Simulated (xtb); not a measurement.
xtb input (GFN2-xTB):

```bash
xtb mol.xyz --gfn 2 --ohess tight --chrg 1 --uhf 0
```
mol.xyz:
```
4

W      0.21538023     0.25961461     0.35060287
O      1.54561063    -0.49673991    -0.48668453
O     -0.71146375    -0.87918581     1.22657828
Cl    -1.08317522     1.13570837    -1.15568239
```

Output:

```
-----------------------------------------------------------
     |                   =====================                   |
     |                           x T B                           |
     |                   =====================                   |
     |                         S. Grimme                         |
     |          Mulliken Center for Theoretical Chemistry        |
     |                    University of Bonn                     |
      -----------------------------------------------------------

   xtb is free software: you can redistribute it and/or modify it under
   the terms of the GNU Lesser General Public License as published by
   the Free Software Foundation, either version 3 of the License, or
   (at your option) any later version.

   xtb is distributed in the hope that it will be useful,
   but WITHOUT ANY WARRANTY; without even the implied warranty of
   MERCHANTABILITY or FITNESS FOR A PARTICULAR PURPOSE.  See the
   GNU Lesser General Public License for more details.

   Cite this work as:
   * C. Bannwarth, E. Caldeweyher, S. Ehlert, A. Hansen, P. Pracht,
     J. Seibert, S. Spicher, S. Grimme, WIREs Comput. Mol. Sci., 2020, 11,
     e01493. DOI: 10.1002/wcms.1493

   for GFN2-xTB:
   * C. Bannwarth, S. Ehlert and S. Grimme., J. Chem. Theory Comput., 2019,
     15, 1652-1671. DOI: 10.1021/acs.jctc.8b01176
   for GFN1-xTB:
   * S. Grimme, C. Bannwarth, P. Shushkov, J. Chem. Theory Comput., 2017,
     13, 1989-2009. DOI: 10.1021/acs.jctc.7b00118
   for GFN0-xTB:
   * P. Pracht, E. Caldeweyher, S. Ehlert, S. Grimme, ChemRxiv, 2019, preprint.
     DOI: 10.26434/chemrxiv.8326202.v1
   for GFN-FF:
   * S. Spicher and S. Grimme, Angew. Chem. Int. Ed., 2020, 59, 15665-15673.
     DOI: 10.1002/anie.202004239

   for ALPB and GBSA implicit solvation:
   * S. Ehlert, M. Stahn, S. Spicher, S. Grimme, J. Chem. Theory Comput.,
     2021, 17, 4250-4261. DOI: 10.1021/acs.jctc.1c00471

   for ddCOSMO and CPCM-X implicit solvation:
   * M. Stahn, S. Ehlert, S. Grimme, J. Phys. Chem. A,
     2023, XX, XXXX-XXXX. DOI: 10.1021/acs.jpca.3c04382

   for DFT-D4:
   * E. Caldeweyher, C. Bannwarth and S. Grimme, J. Chem. Phys., 2017,
     147, 034112. DOI: 10.1063/1.4993215
   * E. Caldeweyher, S. Ehlert, A. Hansen, H. Neugebauer, S. Spicher,
     C. Bannwarth and S. Grimme, J. Chem. Phys., 2019, 150, 154122.
     DOI: 10.1063/1.5090222
   * E. Caldeweyher, J.-M. Mewes, S. Ehlert and S. Grimme, Phys. Chem. Chem. Phys.
     2020, 22, 8499-8512. DOI: 10.1039/D0CP00502A

   for sTDA-xTB:
   * S. Grimme and C. Bannwarth, J. Chem. Phys., 2016, 145, 054103.
     DOI: 10.1063/1.4959605

   in the mass-spec context:
   * V. Asgeirsson, C. Bauer and S. Grimme, Chem. Sci., 2017, 8, 4879.
[...]
   full:       -2.353       0.037       1.369       5.334       1.792       0.984

           -------------------------------------------------
          |                Geometry Summary                 |
           -------------------------------------------------

      molecular mass/u    :      251.2935250
   center of mass at/Å    :        0.0729627       0.2595268       0.1488434
  moments of inertia/u·Å² :        0.8076478E+02   0.1804099E+03   0.2280493E+03
rotational constants/cm⁻¹ :        0.2087250E+00   0.9344073E-01   0.7392099E-01

 * 3 selected distances

     #   Z          #   Z                                           value/Å
     1  74 W        2   8 O                                       1.7062530 (min)
     1  74 W        3   8 O                                       1.7063582
     1  74 W        4  17 Cl                                      2.1883059 (max)

 * 2 distinct bonds (by element types)

   Z      Z             #   av. dist./Å        max./Å        min./Å
   8 O   74 W           2     1.7063056     1.7063582     1.7062530
  17 Cl  74 W           1     2.1883059     2.1883059     2.1883059

           -------------------------------------------------
          |               Frequency Printout                |
           -------------------------------------------------
 projected vibrational frequencies (cm⁻¹)
eigval :       -0.00    -0.00    -0.00     0.00     0.00     0.00
eigval :      134.68   165.94   224.11   330.16   738.75   761.50
 reduced masses (amu)
   1: 51.96   2: 25.35   3:115.09   4:150.56   5:115.57   6: 66.98   7: 49.41   8: 34.05
   9: 29.72  10: 57.81  11: 33.69  12: 23.69
 IR intensities (km·mol⁻¹)
   1:  6.87   2:  7.26   3:  2.56   4:  3.53   5:  4.30   6:  4.74   7: 49.50   8:  2.85
   9: 32.40  10: 29.03  11:  4.49  12:  6.34
 Raman intensities (Ä⁴*amu⁻¹)
   1:  0.00   2:  0.00   3:  0.00   4:  0.00   5:  0.00   6:  0.00   7:  0.00   8:  0.00
   9:  0.00  10:  0.00  11:  0.00  12:  0.00
 output can be read by thermo (or use thermo option).
 writing <g98.out> molden fake output.
 recommended (thermochemical) frequency scaling factor: 1.0
           -------------------------------------------------
          |             Thermodynamic Functions             |
           -------------------------------------------------
Molecule has the following symmetry elements: (sigma)
It seems to be the Cs point group
Note: The following floating-point exceptions are signalling: IEEE_UNDERFLOW_FLAG IEEE_DENORMAL
normal termination of xtb

cs  symmetry found (for desy threshold:  0.10E+00) used in thermo

          ...................................................
          :                      SETUP                      :
          :.................................................:
          :  # frequencies                           6      :
          :  # imaginary freq.                       0      :
          :  linear?                             false      :
          :  only rotor calc.                    false      :
          :  symmetry                               cs      :
          :  rotational number                       1      :
          :  scaling factor                  1.0000000      :
          :  rotor cutoff                   50.0000000 cm⁻¹ :
          :  imag. cutoff                  -20.0000000 cm⁻¹ :
          :.................................................:

    mode    ω/cm⁻¹     T·S(HO)/kcal·mol⁻¹    T·S(FR)/kcal·mol⁻¹   T·S(vib)
   ------------------------------------------------------------------------
       1    134.68    -0.85810 ( 98.14%)    -0.76278 (  1.86%)    -0.85633
       2    165.94    -0.73969 ( 99.18%)    -0.70099 (  0.82%)    -0.73938
       3    224.11    -0.57414 ( 99.75%)    -0.61202 (  0.25%)    -0.57423
   ------------------------------------------------------------------------

   temp. (K)  partition function   enthalpy   heat capacity  entropy
                                   cal/mol     cal/K/mol   cal/K/mol   J/K/mol
 298.15  VIB   7.61                 1495.032      8.669      9.042
         ROT  0.139E+06              888.752      2.981     26.518
         INT  0.106E+07             2383.784     11.650     35.560
         TR   0.385E+28             1481.254      4.968     42.445
         TOT                        3865.0379    16.6183    78.0056   326.3756

       T/K    H(0)-H(T)+PV         H(T)/Eh          T*S/Eh         G(T)/Eh
   ------------------------------------------------------------------------
    298.15    0.615933E-02    0.115247E-01    0.370630E-01   -0.255383E-01
   ------------------------------------------------------------------------

         :::::::::::::::::::::::::::::::::::::::::::::::::::::
         ::                  THERMODYNAMIC                  ::
         :::::::::::::::::::::::::::::::::::::::::::::::::::::
         :: total free energy         -14.648019469799 Eh   ::
         ::.................................................::
         :: total energy              -14.622481190934 Eh   ::
         :: zero point energy           0.005365382737 Eh   ::
         :: G(RRHO) w/o ZPVE           -0.030903661602 Eh   ::
         :: G(RRHO) contrib.           -0.025538278865 Eh   ::
         :::::::::::::::::::::::::::::::::::::::::::::::::::::

optimized geometry written to: xtbopt.xyz

           -------------------------------------------------
          | TOTAL ENERGY              -14.622481190934 Eh   |
          | TOTAL ENTHALPY            -14.610956478242 Eh   |
          | TOTAL FREE ENERGY         -14.648019469799 Eh   |
          | GRADIENT NORM               0.000420750144 Eh/α |
          | HOMO-LUMO GAP               1.667448443866 eV   |
           -------------------------------------------------

------------------------------------------------------------------------
------------------------------------------------------------------------
 total:
 SCF:
 ANC optimizer:
 analytical hessian:
```
